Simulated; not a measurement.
The numbers below are computed, except where a source is named.
Species: Cf-. Configuration: [Rn] 5f11 7s2.

Level of theory: scalar-relativistic Kohn-Sham, PBEsol, spin-polarised, spherical densities, finite nucleus; open shells are filled with parallel spins first (spin-orbit coupling, left out, can overturn this in heavy ions); Fermi nuclear charge, rms radius 5.84 fm (estimated from 0.836 A^(1/3) + 0.57 fm); hard spherical wall at 5 bohr (a radial shooting solver on a logarithmic mesh with Libxc functionals).

Energy parts (hartree):
total: -32904.8364
kinetic: 39771.4224
electron-nucleus: -84356.3104
Hartree: 12203.0282
exchange-correlation: -522.9766

Orbitals (lengths in bohr, moments of r in powers of bohr; <r^-3> diverges for s and p1/2; r(90%) holds 90 % of the orbital's charge):
orbital,occ.,eigenvalue (hartree),<r^-3>,r(90%),<r>,<r^2>
1s down,1,-4976.854,-,0.0231,0.01240,0.0002181
1s up,1,-4976.854,-,0.0231,0.01240,0.0002181
2s up,1,-953.3909,-,0.0815,0.05200,0.003229
2s down,1,-953.3903,-,0.0815,0.05200,0.003229
2p up,3,-773.5085,62430,0.0809,0.04936,0.002992
2p down,3,-773.5080,62430,0.0809,0.04936,0.002992
3s up,1,-245.0515,-,0.198,0.1344,0.02070
3s down,1,-245.0384,-,0.198,0.1344,0.02070
3p up,3,-195.8359,15520,0.210,0.1401,0.02279
3p down,3,-195.8221,15530,0.210,0.1401,0.02279
3d up,5,-157.1227,1622,0.198,0.1278,0.01909
3d down,5,-157.1117,1622,0.198,0.1278,0.01909
4s up,1,-64.18944,-,0.413,0.2890,0.09424
4s down,1,-64.18063,-,0.413,0.2890,0.09424
4p up,3,-48.14896,4222,0.453,0.3141,0.1120
4p down,3,-48.14131,4221,0.453,0.3141,0.1119
4d up,5,-33.41518,407.1,0.479,0.3248,0.1212
4d down,5,-33.40667,407.1,0.479,0.3247,0.1212
4f up,7,-18.32226,93.37,0.485,0.3157,0.1159
4f down,7,-18.30933,93.36,0.485,0.3156,0.1159
5s up,1,-14.15007,-,0.831,0.5897,0.3886
5s down,1,-14.10969,-,0.830,0.5891,0.3879
5p up,3,-9.04199,1070,0.948,0.6676,0.5002
5p down,3,-8.99077,1074,0.947,0.6669,0.4992
5d up,5,-4.06205,85.87,1.13,0.7746,0.6817
5d down,5,-4.00210,86.22,1.12,0.7738,0.6805
6s up,1,-1.51409,-,1.88,1.313,1.934
6s down,1,-1.45897,-,1.89,1.319,1.952
6p up,3,-0.37018,147.5,2.52,1.709,3.316
6p down,3,-0.33190,142.8,2.56,1.728,3.395
7s up,1,0.34877,-,3.97,2.996,9.640
7s down,1,0.35801,-,3.98,3.006,9.707
5f up,7,0.40129,9.009,2.13,1.261,2.029
5f down,4,0.45649,8.749,2.24,1.298,2.176
6d up,0,0.46525,4.225,3.76,2.651,7.715
6d down,0,0.47897,3.968,3.78,2.680,7.866
7p up,0,0.63786,49.93,4.15,3.145,10.79
7p down,0,0.64822,50.73,4.15,3.143,10.79
6f up,0,0.99803,1.665,4.18,3.170,10.97
6f down,0,1.00776,1.853,4.18,3.148,10.91

The highest occupied level is 5f down at 12.422 eV. Summed over all electrons, <r^2> = 80.95 bohr^2, which gives a Langevin (diamagnetic) susceptibility term of -64.1 x 10^-6 cm^3/mol. The spin density at the nucleus is -5.80 e/bohr^3 (1s 0.00, 2s -1.81, 3s -10.84, 4s 9.44, 5s -38.18, 6s 32.76, 7s 2.82). The electron density at the nucleus is 1.148e+07 e/bohr^3 (large components only). The density falls to 0.001 e/bohr^3 at r = 4.43 bohr.

Run time: the calculation behind this took 0.44 s on one thread (processor not recorded).
